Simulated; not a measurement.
The berkelium ion Bk3+, 94 electrons, occupied as [Hg] 5f(up 4.5, down 4.5) 7s(up 0.5, down 0.5) 6p(up 2, down 2) (fractional occupations, a model configuration). All-electron calculation, scalar-relativistic Kohn-Sham, r2SCAN, spin-polarised, spherical densities, finite nucleus; meta-GGA in the generalised Kohn-Sham scheme; Fermi nuclear charge, rms radius 5.82 fm (estimated from 0.836 A^(1/3) + 0.57 fm). Program: a radial shooting solver on a logarithmic mesh with Libxc functionals.

Normalised radial functions P(r) = r R(r), r in bohr:

r              6s       6p
0.001128   0.0869   0.0034
0.001541   0.1028   0.0055
0.002106   0.1190   0.0089
0.002876   0.1333   0.0145
0.00393    0.1424   0.0232
0.005369   0.1410   0.0367
0.007334   0.1221   0.0567
0.00994    0.0796   0.0837
0.01358    0.0073   0.1185
0.01855   -0.0877   0.1547
0.02534   -0.1781   0.1771
0.03462   -0.2109   0.1590
0.0473    -0.1263   0.0722
0.06462    0.0797  -0.0814
0.08828    0.2757  -0.2233
0.1206     0.2272  -0.2038
0.1635    -0.1197   0.0406
0.2233    -0.4098   0.3153
0.3051    -0.1367   0.2244
0.4168     0.4648  -0.2462
0.5694     0.4867  -0.4982
0.7779    -0.2949  -0.0718
1.063     -0.9892   0.6385
1.452     -0.9470   0.9420
1.983     -0.4815   0.7044
2.688     -0.1376   0.3168
3.672     -0.0188   0.0789
5.017     -0.0012   0.0104
6.854     0.0000   0.0006
9.363     0.0000   0.0000

6s: eigenvalue -86.387 eV, 5 radial nodes at r = 0.0139, 0.0581, 0.149, 0.327, 0.704 bohr, <r> = 1.32 bohr, 90 % of the charge inside 1.87 bohr. 6p: eigenvalue -54.026 eV, 4 radial nodes at r = 0.0554, 0.157, 0.359, 0.803 bohr, <r> = 1.61 bohr, 90 % of the charge inside 2.31 bohr.

Run time: the calculation behind this took 0.34 s of wall time on one thread (processor not recorded).
